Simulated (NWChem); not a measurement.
```tsv
	SMILES	formula	geometry optimised at
A	[CH3][Ge]([CH3])([CH3])[Cl]	C3H9ClGe	PBE0/def2-SVP
B	[NH]=[W](=[NH])([NH2])[OH]	WN3H5O	PBE0/def2-SVP
C	[SH][W](=[NH])(=[O])[F]	WNH2SOF	PBE0/def2-SVP
D	[OH][Zr]([OH])([Cl])[Cl]	ZrH2O2Cl2	PBE0/def2-SVP
```

Task: Rank by dipole moment, lowest first, as NWChem gives it at TPSS/def2-SVP; def2 core potentials past Kr. Flexible species stand in one conformer each, which need not be the lowest.

Result: B (1.00 D), C (2.43 D), A (2.72 D), D (4.12 D)
